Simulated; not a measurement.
Cn, 112 electrons, occupied as [Rn] 5f14 6d10 7s1.5 7p0.5 (fractional occupations, a model configuration).

Calculated with a radial shooting solver on a logarithmic mesh with Libxc functionals: Dirac Kohn-Sham, BLYP, spin-unpolarised, spherical densities, point nucleus; open shells are shared between the two j in proportion to 2j + 1.

Energy parts (Ry):
total: -95052.4831
kinetic: 139286.0985
electron-nucleus: -266748.1757
Hartree: 33826.5584
exchange-correlation: -1416.9642

Orbitals (lengths in bohr, moments of r in powers of bohr; r(max) is where P^2 peaks):
orbital      occ.  eigenvalue (Ry)   <1/r>    r(max)       <r^4>
1s1/2           2        -14183.64   192.6  0.005187   6.071e-08
2s1/2           2        -2882.492   51.47   0.03435   7.291e-06
2p1/2           2        -2790.442   51.00   0.02249   3.860e-06
2p3/2           4        -1988.533   28.75   0.03458  0.00001173
3s1/2           2        -770.9747   17.86   0.09919   0.0002646
3p1/2           2        -730.5363   17.65   0.09052   0.0002161
3p3/2           4        -536.5762   11.71    0.1139   0.0004811
3d3/2           4        -480.4386   11.61   0.08611   0.0002893
3d5/2           6        -447.5528   10.75   0.09180   0.0003535
4s1/2           2        -219.6702   7.542    0.2200    0.004990
4p1/2           2        -200.7593   7.386    0.2150    0.004859
4p3/2           4        -145.5398   5.374    0.2578    0.009665
4d3/2           4        -118.2658   5.206    0.2438    0.009153
4d5/2           6        -109.4200   4.898    0.2548     0.01078
4f5/2           6        -73.62232   4.685    0.2082    0.008829
4f7/2           8        -71.02199   4.571    0.2128    0.009526
5s1/2           2        -56.68289   3.465    0.4387     0.07255
5p1/2           2        -48.42561   3.334    0.4439     0.08013
5p3/2           4        -32.63331   2.556    0.5246      0.1585
5d3/2           4        -21.22342   2.353    0.5422      0.2105
5d5/2           6        -19.00754   2.225    0.5648      0.2505
6s1/2           2        -10.09973   1.530    0.8707       1.281
6p1/2           2         -7.18490   1.406    0.9174       1.748
5f5/2           6         -5.58522   1.850    0.6084      0.5559
5f7/2           8         -5.12159   1.801    0.6209      0.6158
6p3/2           4         -3.93624   1.068     1.114       4.260
6d3/2           4         -0.82281  0.7874     1.346       18.41
7s1/2         1.5         -0.76772  0.5319     2.054       71.11
6d5/2           6         -0.58737  0.7190     1.434       28.32
7p1/2    0.166667         -0.25814  0.3943     2.526       289.1
7p3/2    0.333333         -0.08925  0.2500     3.747        1994

The highest occupied level is 7p3/2 at -1.214 eV. Summed over all electrons, <r^2> = 86.89 bohr^2, which gives a Langevin (diamagnetic) susceptibility term of -68.8 x 10^-6 cm^3/mol.

The calculation behind this took 0.37 s (wall time) on one thread (processor not recorded).
